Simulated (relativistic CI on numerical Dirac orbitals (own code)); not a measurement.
# Ions with 50 electrons, Th40+ to Lr53+

Computed by Dirac-Coulomb-Breit CI, separate exchange-only KLI orbitals for each configuration, a model potential for QED, unscaled Slater integrals (own radial code, finite nucleus).

CI space (outside the closed core [Kr] 4d10): 4f²5s², 4f⁴, 5s²5p², 4f³5s, 4f5s²5p, 4f²5s5p, 4f²5p². Levels of other configurations are missing.

Energies above each ion's lowest level, in cm⁻¹. Levels are followed by their leading LS label, which can pass from one level to another where the coupling changes.

| Ion | 4f⁴ ⁵I4 | 4f⁴ ³F2 | 4f⁴ ⁵I5 | 4f⁴ ⁵F1 | 4f⁴ ³G3 | 4f⁴ ³M8 | 4f⁴ ⁵G2 |
| --- | --- | --- | --- | --- | --- | --- | --- |
| Th40+ | 0.0 | 49638.2 | 71289.3 | 110779.6 | 123290.6 | 124482.5 | 127308.7 |
| Pa41+ | 0.0 | 50175.8 | 77492.8 | 117525.8 | 130272.9 | 131500.6 | 134325.3 |
| Cm46+ | 0.0 | 53010.6 | 114307.6 | 157091.8 | 170916.6 | 171989.6 | 175216.3 |
| Bk47+ | 0.0 | 53610.3 | 122906.6 | 166252.9 | 180275.4 | 181260.3 | 184636.7 |
| Cf48+ | 0.0 | 54221.3 | 131944.2 | 175857.6 | 190072.5 | 190952.5 | 194498.7 |
| Es49+ | 0.0 | 54843.5 | 141431.5 | 185917.5 | 200319.6 | 201078.4 | 204814.0 |
| Fm50+ | 0.0 | 55477.0 | 151380.7 | 196445.1 | 211029.6 | 211651.3 | 215595.0 |
| Md51+ | 0.0 | 56121.4 | 161803.3 | 207451.9 | 222214.1 | 222683.2 | 226853.4 |
| No52+ | 0.0 | 56776.6 | 172711.4 | 218950.6 | 233885.8 | 234187.2 | 238601.6 |
| Lr53+ | 217275.3 | 57442.5 | 184118.1 | 230954.3 | 246058.0 | 246176.8 | 250852.9 |

The lowest level keeps the configuration 4f⁴ and J = 4 throughout.

Between Z = 100 and 103 the energy of 4f⁴ ³F2 follows a local power law Z^1.2. For orientation: electrostatic splittings inside a shell grow about linearly with the screened charge, excitations that change n as its square, and fine structure as its fourth power; written in Z itself the exponents are larger, since the screened charge grows faster in proportion.

Time and hardware: 10 timed runs behind this took 0.46 to 0.73 s of wall time each (median 0.49 s), on one thread (processor not recorded).
